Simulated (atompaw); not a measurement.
# Building the PAW (atompaw) potential for Lr (LDA (PW92), scalar-relativistic).

```json
{
  "Element": "lawrencium",
  "Generator": "atompaw 4.2.0.5",
  "Type": "PAW",
  "Functional": "LDA (PW92)",
  "Relativity": "scalar-relativistic",
  "Frozen core": "[Xe] 4f14 5d10",
  "Valence charge": "25",
  "Reference configuration": "5f14 6s2 6p6 6d0 7s1 7p2",
  "Partial waves": "6s (bound): rc 2.05 bohr; 7s (bound): rc 2.65 bohr; 6p (bound): rc 1.80 bohr; 7p (bound): rc 2.50 bohr; 6d (bound, empty): rc 2.65 bohr; 6d channel at 3.55 Ry: rc 2.65 bohr; 5f (bound): rc 1.20 bohr; 5f channel at 1.35 Ry: rc 1.20 bohr",
  "Local potential": "bessel scheme, radius 2.05 bohr",
  "Core correction": "smooth core density matched at 2.55 bohr",
  "Augmentation charge": "besselshape compensation charge, radius 2.20 bohr; PAW radius 2.65 bohr; waves and projectors: modrrkj vanderbiltortho"
}
```

All-electron outer shells of the reference configuration (LDA (PW92), scalar-relativistic, ld1.x):

```csv
shell,level (eV),outermost node (bohr),outermost maximum (bohr)
5p,-323.71,0.34,0.58
5d,-162.47,0.36,0.64
6s,-75.90,0.62,1.07
6p,-34.47,0.72,1.32
5f,-16.35,0.35,0.76
7s,-7.89,1.39,2.76
6d,-4.55,0.86,1.99
7p,-2.64,1.83,4.07
```

Calculated quality:

* Cutoffs needed: 140 Ry and 230 Ry (the cutoffs (Ry, on a coarse ladder) from which the occupation-weighted sum of valence levels, in a spherical-Bessel basis at the reference potential, stays within 10 and 1 mRy of its value at 400 Ry)
* Ghost test: no extra level below or beside the all-electron valence levels (s, p, d, f tested) (spherical-Bessel basis up to 400 Ry, 20 bohr box)
* Lowest eigenvalue of the overlap operator: 0.12 (f channel)
* Overlap eigenvalues printed by atompaw (projector basis): 0.0491, 0.751, 0.773, 2.53, 3.66, 3.8, 16.8, 221
* Share of each valence orbital outside the PAW sphere: 6s 0 %, 7s 67 %, 6p 3 %, 7p 93 %, 6d 42 %, 5f 1 %

Generation and tests took about 31 s on one core of a shared server CPU.
